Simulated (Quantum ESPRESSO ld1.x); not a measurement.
Fm18+, configuration [Hg] 5f2. Method: Dirac Kohn-Sham, PBEsol, spin-unpolarised, spherical densities, point nucleus; open shells are shared between the two j in proportion to 2j + 1; computed with ld1.x of Quantum ESPRESSO 7.5.

Normalised radial functions P(r) = r R(r) (large component), r in bohr:

```
   r/bohr * 6s1/2, o 5f5/2 (the largest magnitude, 1.25, reaches the edge; | marks zero, & curves that meet)
 0.001153                             o  *
 0.001332                             o  *
 0.001526                             o  *
 0.001748                             o  *
 0.002019                             o   *
 0.002313                             o   *
  0.00265                             o   *
 0.003061                             o   *
 0.003506                             o   *
 0.004017                             o   *
 0.004639                             o   *
 0.005315                             o   *
 0.006139                             o   *
 0.007033                             o  *
 0.008057                             o  *
 0.009305                             o *
  0.01066                             o*
  0.01221                             o*
  0.01411                            *o
  0.01616                           * o
  0.01852                          *  o
  0.02138                         *   o
   0.0245                        *    o
  0.02829                       *     o
  0.03241                       *     o
  0.03714                       *     |o
  0.04289                         *   |o
  0.04914                           * |o
  0.05629                             * o
  0.06501                             |  &
  0.07448                             |   o *
  0.08602                             |     o *
  0.09855                             |      o*
   0.1129                             |      * o
   0.1304                             |  *        o
   0.1494                           * |            o
   0.1712                      *      |              o
   0.1977                  *          |               o
   0.2265                  *          |              o
   0.2595                     *       |            o
   0.2996                           * |       o
   0.3433                             | o   *
   0.3965                        o    |            *
   0.4542                 o           |               *
   0.5204          o                  |             *
    0.601     o                       |    *
   0.6885  o                    *     |
   0.7889  o         *                |
    0.911    *o                       |
    1.044  *      o                   |
    1.196     *        o              |
    1.381           *        o        |
    1.582                  *     o    |
    1.827                       *  o  |
    2.093                           *o|
    2.398                            *o
     2.77                             &
    3.173                             &
```

6s1/2: eigenvalue -377.10 eV, 5 radial nodes at r = 0.0131, 0.0551, 0.142, 0.309, 0.644 bohr, <r> = 1.04 bohr, 90 % of the charge inside 1.44 bohr. 5f5/2: eigenvalue -350.22 eV, 1 radial node at r = 0.361 bohr, <r> = 0.804 bohr, 90 % of the charge inside 1.18 bohr.

Cost: the run behind this needed 0.81 s on one thread (processor not recorded).
